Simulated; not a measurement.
Values are calculated unless marked as measured or tabulated.
Ionisation ladder of americium, from Am LXVII to Am LXXXVIII. Each ion is in the ground configuration listed by NIST, and IE = E(next ion) - E(this ion). Level of theory: scalar-relativistic Kohn-Sham, PBEsol, spin-polarised, spherical densities, finite nucleus; open shells are filled with parallel spins first (spin-orbit coupling, left out, can overturn this in heavy ions); Fermi nuclear charge, rms radius 5.9048 fm (a radial shooting solver on a logarithmic mesh with Libxc functionals).

| species | configuration | E (hartree) | IE, Delta-SCF (eV) | -e(HOMO) (eV) | HOMO | <r> HOMO (bohr) | IE, NIST (eV) | kind | error (eV) |
|---|---|---|---|---|---|---|---|---|---|
| Am LXVII | [Ar] 3d10 4s1 | -26423.5517 | 5071.0 | 5034.7 | 4s up | 0.271 | 5050 | theory | +21.0 |
| Am LXVIII | [Ar] 3d10 | -26237.1960 | 8139.8 | 8057.4 | 3d | 0.128 | 8040 | theory | +99.8 |
| Am LXIX | [Ar] 3d9 | -25938.0642 | 8316.3 | 8233.4 | 3d down | 0.128 | 8210 | theory | +106.3 |
| Am LXX | [Ar] 3d8 | -25632.4471 | 8493.6 | 8410.3 | 3d down | 0.127 | 8390 | theory | +103.6 |
| Am LXXI | [Ar] 3d7 | -25320.3139 | 8671.5 | 8588.0 | 3d down | 0.126 | 8590 | theory | +81.5 |
| Am LXXII | [Ar] 3d6 | -25001.6408 | 8849.9 | 8766.2 | 3d down | 0.126 | 8770 | theory | +79.9 |
| Am LXXIII | [Ar] 3d5 | -24676.4144 | 9079.6 | 8993.0 | 3d up | 0.125 | 8950 | theory | +129.6 |
| Am LXXIV | [Ar] 3d4 | -24342.7459 | 9264.2 | 9177.2 | 3d up | 0.124 | 9380 | theory | -115.8 |
| Am LXXV | [Ar] 3d3 | -24002.2916 | 9449.7 | 9362.2 | 3d up | 0.123 | 9560 | theory | -110.3 |
| Am LXXVI | [Ar] 3d2 | -23655.0217 | 9635.8 | 9548.0 | 3d up | 0.123 | 9770 | theory | -134.2 |
| Am LXXVII | [Ar] 3d1 | -23300.9142 | 9822.1 | 9734.3 | 3d up | 0.122 | 9960 | theory | -137.9 |
| Am LXXVIII | [Ar] | -22939.9579 | 10808.4 | 10733.6 | 3p | 0.136 | 10490 | theory | +318.4 |
| Am LXXIX | [Ne] 3s2 3p5 | -22542.7570 | 10973.5 | 10899.2 | 3p down | 0.135 | 10650 | theory | +323.5 |
| Am LXXX | [Ne] 3s2 3p4 | -22139.4884 | 11135.6 | 11062.8 | 3p down | 0.135 | 10830 | theory | +305.6 |
| Am LXXXI | [Ne] 3s2 3p3 | -21730.2645 | 11349.1 | 11271.6 | 3p up | 0.134 | 11000 | theory | +349.1 |
| Am LXXXII | [Ne] 3s2 3p2 | -21313.1918 | 11517.2 | 11440.2 | 3p up | 0.134 | 12400 | theory | -882.8 |
| Am LXXXIII | [Ne] 3s2 3p1 | -20889.9412 | 11682.2 | 11606.7 | 3p up | 0.133 | 12600 | theory | -917.8 |
| Am LXXXIV | [Ne] 3s2 | -20460.6288 | 13048.9 | 12977.2 | 3s | 0.131 | 13000 | theory | +48.9 |
| Am LXXXV | [Ne] 3s1 | -19981.0893 | 13236.0 | 13163.2 | 3s up | 0.131 | 13190 | theory | +46.0 |
| Am LXXXVI | [Ne] | -19494.6762 | 28289 | 28081 | 2p | 0.0504 | 27110 | theory | +1179.4 |
| Am LXXXVII | [He] 2s2 2p5 | -18455.0589 | 28737 | 28530 | 2p down | 0.0502 | 27550 | theory | +1187.0 |
| Am LXXXVIII | [He] 2s2 2p4 | -17398.9937 | 29176 | 28974 | 2p down | 0.0499 | 28040 | theory | +1135.6 |

Reference values: NIST Atomic Spectra Database (exp. = measured, semi-emp. = semi-empirical, theory = theoretical value adopted there). The ionisation energy per charge of the ion left behind rises most, in proportion, at Am LXXXVI ([Ne]), from 155.72 to 328.95 eV. Open shells are spherical and high-spin; term and fine-structure splittings are not resolved. Spin-orbit splitting is averaged out at the scalar-relativistic level.

Cost: 23 timed runs behind this took 0.07 to 0.16 s of wall time each (median 0.12 s), on one thread (processor not recorded).
